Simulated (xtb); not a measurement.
BeF₂ (SMILES [F][Be][F]), singlet, from a rough starting geometry (GFN-xTB shapes and energies of metal compounds can be far from the true ones).

xtb was given this input:
```
$ xtb mol.xyz --gfn 2 --opt vtight --json

# file mol.xyz
3

Be     0.02389550     0.01758929    -0.05128696
F      1.21665131    -0.00351642    -0.57885791
F     -1.24216210     0.02633367     0.54020864
```

Problem. What dipole moment does GFN2-xTB run with xtb give?

Solution. 0.00 D

Problem. Estimate the HOMO-LUMO gap that GFN2-xTB returns for this input.

Solution. 8.44 eV

Problem. Give the total energy at the end of the optimisation at the level GFN2-xTB.

Solution. -10.2767 Eh
